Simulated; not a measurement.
**Cost against result**

Saddle point of CH4F2OSi, closed shell (CH₄F₂OSi ([CH3][Si]([OH])([F])[F]) → CH₂F₂Si ([CH2][Si]([F])[F]) + H₂O (still joined by a long Si–O bond); bonds formed: O2–H4; bonds broken: C3–H4; bonds weakened to dative contacts: Si1–O2), PBE0-D4/def2-TZVP structure:

Si1  (-0.645, 0.042, 0.382)
O2  (1.129, 0.371, 0.889)
C3  (-0.216, -0.662, -1.131)
H4  (1.307, 0.016, -0.071)
F5  (-1.178, 1.529, 0.544)
F6  (-1.115, -0.757, 1.661)
H7  (1.429, 1.280, 1.027)
H8  (-0.308, -1.734, -1.267)
H9  (-0.401, -0.085, -2.033)
(Å)

Barriers are electronic and count from the start structure reached by relaxing down the imaginary mode.

Computed with an electronic-structure code (basis: as named in each row); correlated methods freeze the cores. B3LYP uses VWN-RPA correlation. Extrapolation: Hartree–Fock as exp(−7.88 √X), correlation as X^−2.97.

Times are rough, for one single point on 4 threads of a shared host (Arm Neoverse V2).

The estimate by CCSD(T) at an estimated basis limit (MP2 extrapolated from triple and quadruple zeta, plus CCSD(T) − MP2 in triple zeta) is 83.50 kcal/mol.

| method | basis | time (s) | barrier (kcal/mol) | method less estimate |
| --- | --- | --- | --- | --- |
| HF | STO-3G | under 1 | 115.62 | 32.12 |
| PBE-D4 | STO-3G | under 1 | 79.95 | -3.55 |
| SPW92 | def2-SVP | under 1 | 69.69 | -13.82 |
| PBE-D4 | def2-SVP | under 1 | 73.05 | -10.45 |
| B3LYP-D4 | 6-31G | under 1 | 79.11 | -4.39 |
| PBE0-D4 | def2-SVP | under 1 | 78.26 | -5.24 |
| SPW92 | def2-TZVPP | under 1 | 72.39 | -11.11 |
| PBE-D4 | def2-TZVPP | 1 | 75.63 | -7.87 |
| BLYP-D4 | def2-TZVPP | 1 | 77.97 | -5.53 |
| BHLYP-D4 | def2-TZVPP | 2 | 87.14 | 3.64 |
| B3LYP-D4 | def2-TZVPP | 2 | 81.77 | -1.73 |
| CAM-B3LYP-D4 | def2-TZVPP | 2 | 83.56 | 0.06 |
| PBE0-D4 | def2-TZVPP | 2 | 80.47 | -3.03 |
| wB97M-V | def2-SVP | 2 | 78.68 | -4.82 |
| r2SCAN-D4 | def2-TZVPP | 2 | 80.74 | -2.76 |
| CCSD(T) | def2-SVP | 3 | 83.60 | 0.10 |
| r2SCAN0-D4 | def2-TZVPP | 3 | 83.45 | -0.05 |
| B2PLYP | def2-TZVPP | 4 | 82.99 | -0.51 |
| PBE-QIDH | def2-TZVPP | 4 | 83.86 | 0.36 |
| RPA on PBE | def2-TZVPP | 4 | 82.65 | -0.85 |
| wB97X-V | def2-TZVPP | 4 | 83.89 | 0.39 |
| B97M-V | def2-TZVPP | 5 | 82.27 | -1.23 |
| wB97M-V | def2-TZVPP | 5 | 81.37 | -2.13 |
| MP2 | def2-QZVPP | 13 | 83.10 | -0.40 |
| CCSD(T) | def2-TZVPP | 97 | 83.48 | -0.02 |

All methods are single points on the PBE0-D4 structures.

No T1 diagnostic of these runs exceeds 0.012.

Labels in which every atom is bracketed show which atoms are joined, not bond orders.
